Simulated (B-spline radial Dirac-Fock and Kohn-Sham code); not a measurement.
# Atomic SCF run for Pu²⁺

ΔSCF core binding energies without Breit or QED terms, calculated with a radial finite-basis atomic code.

Input (task.json):

```json
{"items": [{"Z": 94, "q": 2, "cfg": [[1, 0, 2], [2, 0, 2], [2, 1, 6], [3, 0, 2], [3, 1, 6], [3, 2, 10], [4, 0, 2], [4, 1, 6], [4, 2, 10], [4, 3, 14], [5, 0, 2], [5, 1, 6], [5, 2, 10], [5, 3, 6], [6, 0, 2], [6, 1, 6]], "A": 244, "rrms": 5.8948, "do": "settings", "holes": ["K", "L3", "M5"],
  "settings": [{"rel": "dirac", "method": "pbe,pbe", "nuc": "fermi", "radius_factor": 1.0, "rmax": 45.0, "h": 0.3, "order": 6, "points": 10, "c_factor": 1.0, "maxit": 60, "damp": 0.5, "ndamp": 3, "tol": 1e-06}]}]}
```

Command: `python xray2_run.py task.json out`

Ground-state iterations:

```
iter   energy (Ha)        error
   1   -29654.40314419  4.13e+00
   2   -29661.83936809  6.61e-01
   3   -29668.51993134  1.39e-01
   4   -29668.94176157  4.42e-02
   5   -29668.97559881  3.02e-02
   6   -29668.98708872  8.15e-03
   7   -29668.98737827  6.25e-03
   8   -29668.98849702  8.05e-04
   9   -29668.98851191  8.64e-06
  10   -29668.98851191  3.68e-07
```

The ground state converged in 10 iterations, with total energy -29668.98851 Ha, virial ratio 1.80831 and highest orbital energy -14.63 eV. ΔSCF binding energies: K (1s) 122682.7 eV, L3 (2p3/2) 18077.3 eV, M5 (3d5/2) 3773.1 eV.
